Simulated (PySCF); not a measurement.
Level of theory: B3LYP-D3(BJ)/def2-TZVP // r2SCAN-D4/def2-SVP in PySCF. Gas-phase values, no solvent. One relaxed conformer stands for a flexible species; it need not be the lowest. B3LYP has the VWN-RPA correlation part, as in Gaussian. 

Reference species: [Co(H2O)2(NH3)4]3+ (lower singlet) (charge +3, multiplicity 1).

```
Quantity                                                        Value
------------------------------------------------------------  -------
HOMO–LUMO gap                                                 5.75 eV
charge on the central atom (Mulliken)                          0.34 e
mean distance from the central atom to its bonded neighbours  1.978 Å
charge on the central atom (meta-Löwdin)                       1.16 e
```

Changed species: [Co(NH3)6]3+ (lower singlet) (6 of 6 H2O replaced by NH3, multiplicity 1; the reference has 4 of 6 H2O replaced by NH3, multiplicity 1).

What does the change do to the HOMO–LUMO gap, charge on the central atom (Mulliken), mean distance from the central atom to its bonded neighbours and charge on the central atom (meta-Löwdin)?

the HOMO–LUMO gap rises by 0.66 eV, to 6.41 eV; the charge on the central atom (Mulliken) drops by 0.12 e, to 0.22 e; the mean distance from the central atom to its bonded neighbours rises by 0.026 Å, to 2.004 Å; the charge on the central atom (meta-Löwdin) falls by 0.10 e, to 1.06 e.
